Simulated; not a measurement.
Mulliken charges of `CC[SiH]F` radical from B3LYP/def2-TZVPP (PBE0-D4/def2-TZVP geometry).

```json
{"atom": "C1", "x (Å)": "-0.451", "y (Å)": "1.042", "z (Å)": "0.039", "charge (e)": "-0.260"}
{"atom": "C2", "x (Å)": "-0.377", "y (Å)": "-0.395", "z (Å)": "0.557", "charge (e)": "-0.206"}
{"atom": "Si3", "x (Å)": "0.920", "y (Å)": "-1.417", "z (Å)": "-0.324", "charge (e)": "0.442"}
{"atom": "F4", "x (Å)": "0.602", "y (Å)": "-1.395", "z (Å)": "-1.903", "charge (e)": "-0.328"}
{"atom": "H5", "x (Å)": "-0.703", "y (Å)": "1.067", "z (Å)": "-1.023", "charge (e)": "0.101"}
{"atom": "H6", "x (Å)": "-1.213", "y (Å)": "1.614", "z (Å)": "0.575", "charge (e)": "0.087"}
{"atom": "H7", "x (Å)": "0.501", "y (Å)": "1.562", "z (Å)": "0.164", "charge (e)": "0.087"}
{"atom": "H8", "x (Å)": "-0.131", "y (Å)": "-0.415", "z (Å)": "1.625", "charge (e)": "0.078"}
{"atom": "H9", "x (Å)": "-1.346", "y (Å)": "-0.894", "z (Å)": "0.457", "charge (e)": "0.086"}
{"atom": "H10", "x (Å)": "2.282", "y (Å)": "-0.820", "z (Å)": "-0.163", "charge (e)": "-0.087"}
```

Question: By hand: the dipole of these point charges (1 e Å = 4.8032 D).

Answer: Σ q r = (-0.053, -0.012, 0.497) e Å, of length 0.500 e Å = 2.40 D.

Question: How does the dipole of the full density compare? (Best estimate.)

Answer: The calculation gave: (-0.112, 0.135, 0.331) e Å, 1.80 D; the point charges give 1.33 times that, at 26° from its direction.

Point charges leave out the atoms' own dipoles, such as those of lone pairs, and Mulliken's split depends on the basis, so the two needn't agree.

B3LYP here is the variant with VWN-RPA as its local correlation; programs differ in this.

Wall times of runs on this molecule (10 atoms): PBE0-D4/def2-TZVPP single point, 3.4 s; PBE0-D4/def2-TZVP relaxation, 21 s; PBE0-D4/def2-TZVP vibrational analysis, 80 s. They ran on 4 threads of Arm Neoverse V2. The hosts were shared, and the program was a development build.
